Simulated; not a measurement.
Consider the ligand exchange at a B–C bond: `CBCCF` + CH₃OH → `CBOC` + `CCF`.

Isolated molecules relaxed with PBE0-D4/def2-TZVP; ΔE leaves out vibrations. CCSD(T)/CBS is the MP2 limit (def2-TZVPP, def2-QZVPP) plus CCSD(T) − MP2 in def2-TZVPP, frozen cores. This one scheme is used for every species. Functionals use def2-TZVPP. Each species was taken in one conformer, which may not be the lowest.

```
        level  ΔE (kcal/mol)
      ωB97M-V          -35.9
MP2/CBS(def2)          -35.8
```

Question: What does CCSD(T)/CBS give? (Estimate.)

Answer: The calculation gave: -35.8 kcal/mol. The listed levels differ from it by -0.1, 0.0 kcal/mol.

Largest T1 diagnostic among the species: 0.012.

The D4 term adds +0.7 kcal/mol with B3LYP and +0.4 kcal/mol with PBE0; it sums over pairs of atoms, weighted by their polarisabilities, and B3LYP, whose exchange is more repulsive, gets the larger term. In def2-TZVPP, CCSD(T) changes the Hartree–Fock value by +1.3 kcal/mol (the triples alone add −0.1 kcal/mol) and MP2 changes it by +1.3 kcal/mol.

B3LYP here is the variant with VWN-RPA as its local correlation; programs differ in this.

CCSD(T)/CBS has its own doubt, a few kJ/mol and more with outer-core shells, so smaller differences from it don't rank the levels.

Wall times of runs on species here (6 to 13 atoms): PBE0-D4/def2-TZVPP single point (4 runs), 1.2 to 3.6 s each on 2 to 4 threads; CCSD(T)/def2-QZVPP single point, 87 s on 2 threads. The processor was Intel Xeon at 2.8 GHz (where recorded). Some hosts were shared with other jobs. The program was a development build.
